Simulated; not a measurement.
`NC[CH2][SbH2]` + H₂ → `CCN` + stibine at 500 K and 1 bar (hydrogenolysis of a C–Sb bond).

Program: an electronic-structure code. Geometries: PBE0-D4/def2-TZVP. ΔE: electronic, gas phase. CCSD(T)/CBS is the MP2 limit (def2-TZVPP, def2-QZVPP) plus CCSD(T) − MP2 in def2-TZVPP, frozen cores. This one scheme is used for every species. def2 core potentials past Kr. For Sb outer-core shells are correlated without core-valence functions, which leaves a few kJ/mol of doubt a bond. Each species was taken in one conformer, which may not be the lowest.

| species | CCSD(T)/CBS energy (Eh) | H − E (kJ/mol) | S (J/(mol·K)) |
| --- | --- | --- | --- |
| `NC[CH2][SbH2]` | -375.61271 | 298.7 | 409.1 |
| H₂ | -1.17544 | 41.0 | 145.5 |
| `CCN` | -135.01652 | 275.2 | 315.2 |
| `[SbH3]` | -241.78682 | 70.2 | 256.6 |

H − E and S are ideal-gas, rigid-rotor, harmonic terms from PBE0-D4/def2-TZVP, for one conformer and one mirror image of each species. For small species the MP2-based limit differs from directly extrapolated CCSD(T) by up to some mEh (0.8 for H₂); such offsets cancel only in part. 1 Eh = 2625.50 kJ/mol, R = 8.31446 J/(mol·K).

By hand: ΔE, ΔH, ΔS and ΔG.

ΔE = (-135.01652) + (-241.78682) − (-375.61271) − (-1.17544) = -0.01519 Eh = -39.9 kJ/mol. Δ(H − E) = 275.2 + 70.2 − 298.7 − 41.0 = 5.7, so ΔH = -34.2 kJ/mol. ΔS = 315.2 + 256.6 − 409.1 − 145.5 = 17.2 J/(mol·K). ΔG = -34.2 − 500 × (17.2)/1000 = -42.8 kJ/mol.

By hand: the equilibrium constant, and the temperature at which ΔG would vanish if ΔH and ΔS stayed fixed.

log₁₀ K = −ΔG/(RT ln 10) = 4.5. ΔH and −TΔS have one sign here, so there is no such temperature.

ΔH outweighs TΔS. A doubt of 5 kJ/mol in ΔE shifts log₁₀ K by 0.5 here. Other conformers and mirror images would add mixing entropy, several J/(mol·K) or more a flexible species. These are equilibria of isolated gas molecules and say nothing of rates. Largest T1 diagnostic: 0.014 (customary marks: 0.02 for closed shells, 0.045 for open ones).

Wall times of runs on species here (2 to 12 atoms): PBE0-D4/def2-TZVPP single point (4 runs), 0.05 to 3.7 s each; PBE0-D4/def2-TZVP relaxation (4 runs), 0.15 to 30 s each; CCSD(T)/def2-TZVPP single point (4 runs), 0.1 s to 5.1 min each; PBE0-D4/def2-TZVP vibrational analysis (4 runs), 0.15 s to 3.1 min each. They ran on 2 to 4 threads of Arm Neoverse V1 (where recorded). Some hosts were shared, so the times are rough. The program was a development build.
